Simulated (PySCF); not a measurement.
Dipole moment (D) of eight silicon and germanium compounds: PBE beside B3LYP, computed with PySCF for isolated molecules in the bases named; differences from unrounded values. The eight are the first of their class met in an unordered collection, after screening for sound electronic states; none was chosen by its value, except that the dipole had to exceed 0.05 D. Each molecule has one DFT geometry for both levels.

```
molecule                                                       basis  B3LYP   PBE  difference
---------------------------------------------------------  ---------  -----  ----  ----------
C2H4FNOSi, SMILES O=C=N[SiH2]CF                            def2-TZVP   3.05  2.86       -0.19
BClH5NO2Si, SMILES [SiH2](NB(O)O)Cl                        def2-TZVP   3.90  3.80       -0.09
C₃H₅ClOSi, SMILES Cl[Si@@H]1C=COC1                         def2-TZVP   1.53  1.56        0.04
CH₇FOSi₃, SMILES F[SiH2][C@H]1O[SiH2][SiH2]1               def2-TZVP   1.70  1.59       -0.11
C3H5NOSi, SMILES C=C[SiH2]OC#N                             def2-TZVP   5.65  5.61       -0.04
N-methyl-N-silylmethanamine (C₂H₉NSi), SMILES CN([SiH3])C  def2-TZVP   0.95  0.97        0.02
C4H5FSi, SMILES C#C/C=C\[SiH2]F                            def2-TZVP   1.83  1.78       -0.05
C2H9ClSi3, SMILES C1[SiH2][Si@H](C1)[SiH2]Cl               def2-TZVP   2.20  2.24        0.04
```

PBE lies below B3LYP in 5 and above it in 3 of the eight; the mean signed difference is -0.05 and the largest -0.19 D.
